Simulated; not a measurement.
Start from `C=C[SiH2][AlH2]` and change one atom or group to get `C=C[SiH2][SnH3]`.

PBE0-D4/def2-TZVP geometries, multiplicity 1. Each molecule was computed in one conformer, which needn't be the lowest.

Elements past krypton have def2 core potentials.

```csv
property,`C=C[SiH2][AlH2]`
HOMO–LUMO gap (PBE/def2-TZVPP) / eV,3.30
HOMO energy (ωB97M-V/def2-TZVPP) / eV,-9.07
HOMO–LUMO gap (B3LYP/def2-TZVPP) / eV,4.70
LUMO energy (B3LYP/def2-TZVPP) / eV,-2.20
size of the dipole moment (PBE/def2-TZVPP) / D,0.58
LUMO energy (PBE/def2-TZVPP) / eV,-2.78
```

(1) What does the change do to each property? (Estimate.)

Results:

(1) Computed: 
```json
{"property": "HOMO–LUMO gap (PBE/def2-TZVPP) / eV", "`C=C[SiH2][SnH3]`": "4.69", "shift": "1.39"}
{"property": "HOMO energy (ωB97M-V/def2-TZVPP) / eV", "`C=C[SiH2][SnH3]`": "-9.41", "shift": "-0.34"}
{"property": "HOMO–LUMO gap (B3LYP/def2-TZVPP) / eV", "`C=C[SiH2][SnH3]`": "6.25", "shift": "1.55"}
{"property": "LUMO energy (B3LYP/def2-TZVPP) / eV", "`C=C[SiH2][SnH3]`": "-0.97", "shift": "1.23"}
{"property": "size of the dipole moment (PBE/def2-TZVPP) / D", "`C=C[SiH2][SnH3]`": "1.04", "shift": "0.46"}
{"property": "LUMO energy (PBE/def2-TZVPP) / eV", "`C=C[SiH2][SnH3]`": "-1.72", "shift": "1.06"}
```

With PBE0 the HOMO falls by 0.32 eV and the LUMO rises by 1.25 eV, so the gap widens by about 1.57 eV. PBE moves the HOMO by -0.34 eV and ωB97M-V by -0.34 eV. Dipoles are sizes alone; their direction can turn.

B3LYP here is the variant with VWN-RPA as its local correlation; programs differ in this.

Positive LUMOs are unbound, so they and the gaps depend on the basis.

Wall-clock times of runs on species here (11 to 12 atoms): PBE0-D4/def2-TZVPP single point (2 runs), 2.3 to 4.3 s each on 2 to 4 threads; wB97M-V/def2-TZVPP single point (2 runs), 7 to 18 s each on 2 to 4 threads; B97M-V/def2-TZVPP single point, 15 s on 2 threads; PBE0-D4/def2-TZVP relaxation (2 runs), 23 s to 2.1 min each on 2 to 4 threads; PBE0-D4/def2-TZVP vibrational analysis, 3.4 min on 2 threads. They ran on Arm Neoverse V1 or Intel Xeon 6975P-C. The hosts were shared, so the times are rough. The program was a development build.
